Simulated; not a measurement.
CH$_{4}$BeO, singlet, geometry from GFN2-xTB (such geometries of metal compounds can be far from the true shape).

Here is a job for the program.
Input:
```yaml
crystal:
  periodic: [false, false, false]
  atoms:
    - {symbol: Be, position_ang: [0.12391889, -0.15518727, 1.60204972]}
    - {symbol: H, position_ang: [0.15757459, -0.27668046, 2.85871775]}
    - {symbol: O, position_ang: [0.03277566, -0.02239719, 0.23991904]}
    - {symbol: C, position_ang: [-0.08981753, 0.10751258, -1.11641809]}
    - {symbol: H, position_ang: [-0.10056611, 1.16690480, -1.40036807]}
    - {symbol: H, position_ang: [0.74803950, -0.38181983, -1.62783318]}
    - {symbol: H, position_ang: [-1.02402372, -0.35355335, -1.45955922]}
basis:
  gaussian:
    orbitals: def2-SV_P_.json
hamiltonian:
  xc: r2scan
```
The basis file holds def2-SV(P) in the JSON format of the Basis Set Exchange.

Task: Predict the number of basis functions from R2SCAN/def2-SV(P).

Result: 45

Task: What is the computed total energy (R2SCAN/def2-SV(P))?

Result: -130.3177 Eh
